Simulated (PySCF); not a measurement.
Someone meant to run PySCF with CASSCF(2,4)/6-31G on BeCl$_{2}$ (SMILES [Cl][Be][Cl]), singlet, geometry from GFN2-xTB (such geometries of metal compounds can be far from the true shape).

PySCF was given this input:
```python
from pyscf import gto, scf, mcscf
import numpy

mol = gto.M(
    atom='''
Be    0.000000    0.000000    0.000000
Cl    0.000000    0.000000    1.762967
Cl   -0.000000   -0.000000   -1.762967
''',
    basis='6-31g',
    charge=0,
    spin=0,
    verbose=3,
)

mf = scf.RHF(mol)
mf.kernel()
mc = mcscf.CASSCF(mf, 2, 4)
mc.fix_spin_(ss=0.0)
mc.kernel()
occ = numpy.linalg.eigvalsh(mc.fcisolver.make_rdm1(mc.ci, mc.ncas, mc.nelecas))[::-1]
ss = mc.fcisolver.spin_square(mc.ci, mc.ncas, mc.nelecas)[0]
print('natural occupations', occ.round(4), ' <S^2>', round(ss, 4))
```

It wrote (shortened):

```
converged SCF energy = -933.715550746152
CASSCF energy = -933.715550746151
CASCI E = -933.715550746151  E(CI) = -3.76611076875531  S^2 = 0.0000000
natural occupations [2. 2.]  <S^2> 0.0
```

Question: Why isn't this the intended calculation, and what should change?

Answer: The numbers of orbitals and electrons are swapped; PySCF takes orbitals first. The run ends without an error, but with the wrong result: -933.71555 Eh against -933.72350 Eh for the correct input (4.99 kcal/mol). Mend: CASSCF(mf, 4, 2).
```diff
 mf.kernel()
-mc = mcscf.CASSCF(mf, 2, 4)
+mc = mcscf.CASSCF(mf, 4, 2)
 mc.fix_spin_(ss=0.0)
```
